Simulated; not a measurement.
Single points on Cu(AsH3)(SeMe) (CH₆AsCuSe).

```yaml
crystal:
  periodic: [false, false, false]
  atoms:
    - {symbol: Cu, position_ang: [0.290072, -0.794973, 0.147734]}
    - {symbol: As, position_ang: [0.308025, -0.811913, 2.432353]}
    - {symbol: H, position_ang: [1.088714, 0.233299, 3.231479]}
    - {symbol: H, position_ang: [0.850423, -2.030570, 3.176827]}
    - {symbol: H, position_ang: [-0.987223, -0.689148, 3.237918]}
    - {symbol: Se, position_ang: [0.288836, -0.861702, -2.106579]}
    - {symbol: C, position_ang: [-0.367710, 0.980992, -2.461077]}
    - {symbol: H, position_ang: [-1.381258, 1.134641, -2.045801]}
    - {symbol: H, position_ang: [-0.412983, 1.097817, -3.561149]}
    - {symbol: H, position_ang: [0.323085, 1.741557, -2.051704]}
basis:
  gaussian: {orbitals: def2-TZVP, initial_orbitals: start.molden}
hamiltonian: {xc: r2scan, dispersion: d4}
scf: {omitted_lower_state_checks: [starts]}
output: {orbitals: {seedname: orbitals}}
```

The file start.molden holds the orbitals of an earlier run on this structure, at another level or in another basis.

```sh
$ dft run in.yaml --threads 4 --pin off --events-out ev --progress --plain --max-ram 4787MiB
```

Shortened log:

```
Functional definition: r2SCAN
1657 factors; their error is unknown
mean field evaluation 1: about -171966.8083 eV, gradient 9.9e0 eV
mean field evaluation 2: about -171966.9057 eV, gradient 2.7e-1 eV
mean field evaluation 4: about -171966.8391 eV, gradient 5.3e-4 eV
mean field -171966.83905097 eV, -6319.6647718130 hartree, gradient 2.2e-5 eV, S^2 0.000000; 0 other end points of the search recorded, 0 dependent functions left out
reference -171966.83906675 eV, -6319.6647723930 hartree; 54, 54 occupied and 154, 154 virtual orbitals, 1657 factors
Total energy: -171966.89468652 eV, -6319.6668163820 hartree
Checks for a lower state left out: starts
```

Hardware: 4 threads of Arm Neoverse V2 on a shared host. Wall time 5.5 s.

The first input with `gaussian: {orbitals: def2-TZVPD, initial_orbitals: start.molden}`, `hamiltonian: {xc: pbe, dispersion: d4}` (abridged; 3.9 s):

```
Functional definition: PBE
mean field -171941.29893790 eV, -6318.7261899696 hartree, gradient 1.6e-5 eV, S^2 0.000000
Total energy: -171941.53419818 eV, -6318.7348356253 hartree
Checks for a lower state left out: starts
```

First input, but with `gaussian: {orbitals: def2-SVP, initial_orbitals: start.molden}`, `hamiltonian: {xc: {text: "exchange = 0.90*pbe_x + 0.10*exact_x\ncorrelation = pbe_c"}}` (abridged; 2.4 s):

```
Functional definition: unnamed
mean field -171919.14674955 eV, -6317.9121120628 hartree, gradient 1.1e-5 eV, S^2 0.000000
Total energy: -171919.14679650 eV, -6317.9121137884 hartree
Checks for a lower state left out: starts
```

The first input with `gaussian: {orbitals: def2-SVP, initial_orbitals: start.molden}`, `hamiltonian: {xc: pbe0, dispersion: d4}` (abridged; 2.4 s):

```
Functional definition: PBE0
mean field -171921.74302398 eV, -6318.0075233883 hartree, gradient 2.7e-5 eV, S^2 0.000000
Total energy: -171921.94489343 eV, -6318.0149419539 hartree
Checks for a lower state left out: starts
```

First input, but with `hamiltonian: {xc: {name: BHLYP}, dispersion: d4}`, `output: {forces: true, orbitals: {seedname: orbitals}}` (abridged; 6 s):

```
Functional definition: BHLYP
mean field -171964.84834005 eV, -6319.5916145361 hartree, gradient 5.5e-5 eV, S^2 0.000000
Total energy: -171965.18866532 eV, -6319.6041212592 hartree
Atom 0 force     0.010905    -0.044669    -0.256503 eV/Å
Atom 1 force    -0.003713     0.006039     1.582611 eV/Å
Atom 2 force    -0.262478    -0.367573    -0.368247 eV/Å
Atom 3 force    -0.179307     0.408844    -0.323803 eV/Å
Atom 4 force     0.451149    -0.049752    -0.374249 eV/Å
Atom 5 force    -0.130958     0.372439    -0.230811 eV/Å
Atom 6 force    -0.188545     0.520895    -0.274650 eV/Å
Atom 7 force     0.803827    -0.148958    -0.314488 eV/Å
Atom 8 force     0.028448    -0.072785     0.869838 eV/Å
Atom 9 force    -0.529329    -0.624481    -0.309698 eV/Å
Dipole moment:    -0.053033     0.187008     1.513974 e Å
Checks for a lower state left out: starts
```

The first input with `gaussian: {orbitals: def2-SVP, initial_orbitals: start.molden}`, `correlation: {method: ccsd_t, frozen_orbitals: {As: 9, C: 1, Cu: 9, H: 0, Se: 9}}` and without the key `hamiltonian` (abridged; 25 s):

```
Functional definition: HF
mean field -171799.64674815 eV, -6313.5205680117 hartree, gradient 1.0e-6 eV, S^2 0.000000
28 core orbitals not correlated: weight in the atoms' cores, before any rotation towards them, 1.000 or more for the frozen orbitals, at most 0.000 for the correlated occupied ones
second order -26.20207868 eV of doubles, -0.00000000 eV of singles
cycle   1  -24.67590830 eV  change     1.5e0 eV  update   2.0e-1
cycle   2  -25.65535965 eV  change   -9.8e-1 eV  update   1.2e-1
cycle   3  -25.94812306 eV  change   -2.9e-1 eV  update   4.6e-2
cycle   4  -25.96594777 eV  change   -1.8e-2 eV  update   1.9e-2
cycle   5  -25.94148433 eV  change    2.4e-2 eV  update   1.0e-2
cycle   6  -25.93981630 eV  change    1.7e-3 eV  update   4.2e-3
cycle   7  -25.94040328 eV  change   -5.9e-4 eV  update   1.7e-3
cycle   8  -25.93941537 eV  change    9.9e-4 eV  update   5.9e-4
cycle   9  -25.93922488 eV  change    1.9e-4 eV  update   2.6e-4
cycle  10  -25.93953347 eV  change   -3.1e-4 eV  update   1.0e-4
cycle  11  -25.93949761 eV  change    3.6e-5 eV  update   5.2e-5
cycle  12  -25.93943387 eV  change    6.4e-5 eV  update   1.9e-5
perturbative correction -0.93946883 eV, -0.0345248426 hartree
Total energy: -171826.52565085 eV, -6314.5083494666 hartree
Checks for a lower state left out: starts
```

The first input with `gaussian: {orbitals: def2-SVP, initial_orbitals: start.molden}`, `hamiltonian: {xc: pbe, dispersion: d4}` (abridged; 1.4 s):

```
Functional definition: PBE
mean field -171917.47919520 eV, -6317.8508305708 hartree, gradient 6.7e-5 eV, S^2 0.000000
Total energy: -171917.71444076 eV, -6317.8594756858 hartree
Checks for a lower state left out: starts
```

Geometry: PBE-D4/def2-SVP.

Correlated methods freeze 28 core orbitals; core or outer-core shells of As, Se are correlated, in sets that lack core-valence functions.
